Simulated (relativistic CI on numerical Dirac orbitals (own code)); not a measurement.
## Electric-dipole lines of Mc¹⁰⁵⁺

These numbers are calculated, not measured: Dirac-Coulomb-Breit CI, orbitals from a KLI potential per configuration, model QED, unscaled Slater integrals (own radial code, finite nucleus).

CI space (outside the closed core 1s2): 2s2 2p6, 2s2 2p5 3s, 2s2 2p5 3p, 2s2 2p5 3d, 2s 2p6 3s, 2s2 2p5 4s, 2s2 2p5 4p, 2s2 2p4 3s2, 2s 2p6 3p, 2s2 2p5 4d, 2s2 2p5 4f, 2s2 2p4 3s 3p, 2s 2p6 3d, 2s2 2p4 3s 3d, 2s2 2p4 3p2, 2s2 2p4 3p 3d. Levels of other configurations are missing.

```
λ vac (nm)                  Lower                      Upper   A (s⁻¹)        gf  Branching (%)
   0.05138   2s2 2p5 3s 3P°_2 [2]   2s2 2p4 3s 3d 3D_3 [126]  5.39e+15  1.49e+00            n/a
   0.05139    2s2 2p5 3p 3D_2 [4]  2s2 2p4 3p 3d 3F°_3 [139]  5.33e+15  1.48e+00            n/a
   0.05153   2s2 2p5 3s 1P°_1 [3]   2s2 2p4 3s 3d 1D_2 [125]  9.89e+15  1.97e+00            n/a
   0.05154   2s2 2p5 3s 1P°_1 [3]   2s2 2p4 3s 3d 3P_1 [124]  1.03e+16  1.23e+00            n/a
   0.05155   2s2 2p5 3s 3P°_2 [2]   2s2 2p4 3s 3d 3P_2 [123]  1.07e+16  2.13e+00            n/a
   0.05156   2s2 2p5 3s 3P°_2 [2]   2s2 2p4 3s 3d 3D_3 [122]  1.15e+16  3.22e+00            n/a
   0.05157    2s2 2p5 3p 3P_1 [5]  2s2 2p4 3p 3d 3D°_2 [137]  7.14e+15  1.42e+00            n/a
   0.05158    2s2 2p5 3p 3D_2 [4]  2s2 2p4 3p 3d 3F°_3 [136]  1.15e+16  3.20e+00            n/a
   0.05159    2s2 2p5 3p 3D_2 [4]  2s2 2p4 3p 3d 3P°_2 [134]  7.38e+15  1.47e+00            n/a
   0.05188       2s2 2p6 1S_0 [1]      2s2 2p5 3d 1P°_1 [17]  1.75e+16  2.12e+00          100.0
   0.14562    2s2 2p5 3p 3D_3 [6]      2s2 2p5 4d 3F°_4 [30]  8.60e+14  2.46e+00           98.5
   0.14978  2s2 2p5 3d 3F°_3 [11]       2s2 2p5 4f 3G_4 [34]  1.78e+15  5.38e+00           92.6
   0.15006  2s2 2p5 3d 3D°_2 [13]       2s2 2p5 4f 3F_3 [37]  1.42e+15  3.35e+00           73.9
   0.15981  2s2 2p5 3d 3F°_4 [14]       2s2 2p5 4f 3G_5 [38]  1.76e+15  7.41e+00           99.3
   0.16004  2s2 2p5 3d 1D°_2 [15]       2s2 2p5 4f 1F_3 [40]  1.43e+15  3.85e+00           81.2
   0.16035  2s2 2p5 3d 3D°_3 [16]       2s2 2p5 4f 3F_4 [41]  1.56e+15  5.42e+00           88.5
   0.16130  2s2 2p5 3d 1P°_1 [17]       2s2 2p5 4f 1D_2 [39]  1.40e+15  2.72e+00           74.4
   0.31599    2s2 2p5 3p 3D_2 [4]      2s2 2p5 3d 3F°_3 [11]  1.55e+14  1.62e+00           99.9
   0.31647   2s2 2p5 3s 3P°_2 [2]        2s2 2p5 3p 3D_3 [6]  2.04e+14  2.14e+00           99.9
   0.77930  2s2 2p5 4s 3P°_2 [18]       2s2 2p5 4p 3D_3 [22]  4.77e+13  3.04e+00           23.2
```

Terms are leading LS components. Brackets give the number of a level in order of energy, since labels repeat. The list gives strong lines, with weight on those to low levels, without lines whose two gauges differ by over a factor of 2.5, among the lowest 149 of 387 levels, so that lines to higher ones, which can be the strongest, are missing. Levels whose partners in the same complex of configurations lie outside the list can be far off, and so can their lines. Rates are taken at the computed energies, electric ones in the length gauge.

At this charge energies of transitions that change n are usually good to better than 1 %, and those within a shell (Δn = 0) to a few per cent.

LS names give the leading component of a level, which can be under half, so a name can repeat, a term be missing and a line seem to break the LS rules.

The calculation behind this took 2.4 s on one thread (processor not recorded).
